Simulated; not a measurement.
Gas-phase electronic energies from the program, PBE0-D4/def2-TZVP geometries. CBS: MP2 limit from def2 TZ/QZ plus the TZ coupled-cluster correction, frozen cores. Each species was taken in one conformer, which may not be the lowest.

Consider the ligand exchange at a B–S bond: `BS[SiH2]BC` + `CN[SiH2]F` → `BN(C)[SiH2]F` + `CB[SiH2]S`.

```
       species  MP2/CBS(def2) energy (Eh)
  `BS[SiH2]BC`                 -779.22269
   `CN[SiH2]F`                 -485.26171
`BN(C)[SiH2]F`                 -510.67093
   `CB[SiH2]S`                 -753.82931
```

**Question.** Work out ΔE.

**Answer.** ΔE = (-510.67093) + (-753.82931) − (-779.22269) − (-485.26171) = -0.01584 Eh = -0.43 eV. CCSD(T)/CBS gives -0.45 eV.

Largest T1 diagnostic among the species: 0.014.

From PBE to PBE0 (25 % exact exchange), in def2-TZVPP and without D4, ΔE moves by −0.03 eV. In def2-TZVPP, CCSD(T) changes the Hartree–Fock value by +0.04 eV (the triples alone add +0.02 eV) and MP2 changes it by +0.06 eV.

Wall-clock times of runs on species here: CCSD(T)/def2-TZVPP single point (4 runs), 12 s to 6 min each. They ran on 2 to 4 threads of various AMD EPYC and Arm Neoverse processors, plus one NVIDIA H100 GPU for one of the runs. Shared hosts and GPUs; development build.
